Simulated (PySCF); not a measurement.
The same groups moved round the core (norbornane formyl+boryl). Gas-phase values, no solvent. One relaxed conformer stands for each flexible species; it need not be the lowest. Strings in code marks are SMILES.

The S1–T1 gap (TDA) from two functionals at the same geometries (PBE0-D4/def2-SVP), both in PySCF: PBE-D3(BJ)/def2-TZVP and PBE0-D4/def2-TZVP. Excitations are Tamm–Dancoff values on a coarser integration grid. The basis has no diffuse functions, so Rydberg states are missing or too high.

```json
[
 {"species": "`C1[C@H]2C[C@@](C=O)([C@@H](C1)C2)B`", "PBE-D3(BJ)/def2-TZVP (eV)": "0.15"},
 {"species": "`C1[C@@H]2CC[C@]1(C[C@@H]2C=O)B`", "PBE-D3(BJ)/def2-TZVP (eV)": "0.10"},
 {"species": "`C(=O)[C@@H]1[C@]2(CC[C@@H]1CC2)B`", "PBE-D3(BJ)/def2-TZVP (eV)": "0.10"},
 {"species": "`B[C@@]12CC[C@@H](C[C@@H]1C=O)C2`", "PBE-D3(BJ)/def2-TZVP (eV)": "0.23"},
 {"species": "`B[C@@H]1[C@H]2CC[C@]1(C=O)CC2`", "PBE-D3(BJ)/def2-TZVP (eV)": "0.04"},
 {"species": "`B[C@@H]1[C@@H]2CC[C@H]1[C@@H](C=O)C2`", "PBE-D3(BJ)/def2-TZVP (eV)": "0.06"},
 {"species": "`B[C@@H]1C[C@@]2(C=O)CC[C@@H]1C2`", "PBE-D3(BJ)/def2-TZVP (eV)": "0.03"},
 {"species": "`O=C[C@@H]1C[C@H]2C[C@H]([C@@H]1C2)B`", "PBE-D3(BJ)/def2-TZVP (eV)": "0.12"},
 {"species": "`B[C@@H]1C[C@H]2C[C@@H]1C[C@@H]2C=O`", "PBE-D3(BJ)/def2-TZVP (eV)": "0.02"},
 {"species": "`C1[C@@H](B)[C@H]2[C@@H](C=O)[C@@H]1CC2`", "PBE-D3(BJ)/def2-TZVP (eV)": "0.61"}
]
```

What does PBE0-D4/def2-TZVP give for each?


- `C1[C@H]2C[C@@](C=O)([C@@H](C1)C2)B`: 0.56
- `C1[C@@H]2CC[C@]1(C[C@@H]2C=O)B`: 0.66
- `C(=O)[C@@H]1[C@]2(CC[C@@H]1CC2)B`: 0.66
- `B[C@@]12CC[C@@H](C[C@@H]1C=O)C2`: 0.63
- `B[C@@H]1[C@H]2CC[C@]1(C=O)CC2`: 0.64
- `B[C@@H]1[C@@H]2CC[C@H]1[C@@H](C=O)C2`: 0.65
- `B[C@@H]1C[C@@]2(C=O)CC[C@@H]1C2`: 0.66
- `O=C[C@@H]1C[C@H]2C[C@H]([C@@H]1C2)B`: 0.62
- `B[C@@H]1C[C@H]2C[C@@H]1C[C@@H]2C=O`: 0.66
- `C1[C@@H](B)[C@H]2[C@@H](C=O)[C@@H]1CC2`: 0.64
Over these rows, drawn at random from the members with no instability flagged (it was tested for open shells, ions and some series alone), PBE minus PBE0-D4: mean -0.49 eV, from -0.64 eV to -0.03 eV.
